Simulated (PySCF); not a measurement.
## Excitation energies in several basis sets

Species: C2H4Br2OSi.
SMILES: `Br/C=C\O[SiH2]Br`

TDDFT with PBE0 (PySCF), vertical singlets, core orbitals frozen in the response, spherical d and f functions. The structure is a single PBE0-D3(BJ)/def2-SVP conformer in the gas phase; no vibrational or solvent corrections. Relativistic effects, spin–orbit coupling among them, are left out although an element past zinc is present.

**Question.** Compare 6-31G*, def2-SVP, def2-SVPD, aug-cc-pVDZ and def2-TZVP for this molecule.

**Answer.** 

```
      basis  functions  diffuse  S1 (eV)  S2 (eV)  S3 (eV)  S4 (eV)  S5 (eV)  LUMO (eV)  α (au)
     6-31G*        132       no     5.39     6.07     6.35     6.54     7.15       0.09    75.6
   def2-SVP        144       no     5.58     6.30     6.37     6.72     7.20       0.04    76.5
  def2-SVPD        201      yes     5.30     5.90     6.14     6.18     6.56      -0.26    97.1
aug-cc-pVDZ        204      yes     5.25     5.67     5.97     6.10     6.11      -0.30    97.1
  def2-TZVP        250       no     5.40     6.00     6.22     6.35     7.06      -0.11    90.5
```

States are compared by their number. Against the largest diffuse basis here (aug-cc-pVDZ, itself not a converged limit), sets without diffuse functions differ by up to 0.33 eV in S1 and 1.08 eV in S5; the smaller diffuse sets differ by up to 0.05 and 0.44 eV. State by state, the largest deviation of a set without diffuse functions is S1 0.33, S2 0.64, S3 0.40, S4 0.62, S5 1.08 eV. The same number needn't mean the same state in each row. Against aug-cc-pVDZ the polarisability deviates by -22% in 6-31G*, -21% in def2-SVP, 0% in def2-SVPD, -7% in def2-TZVP.

Wall-clock times with 10 atoms in the input: TDDFT PBE0/6-31G*, 22 s; TDDFT PBE0/def2-SVP, 25 s; TDDFT PBE0/aug-cc-pVDZ, 50 s; TDDFT PBE0/def2-TZVP, 67 s; TDDFT PBE0/def2-SVPD, 77 s. They ran on one thread of Arm Neoverse V1. Each time covers all that its run computed. The hosts were shared with other jobs, which can slow a run.
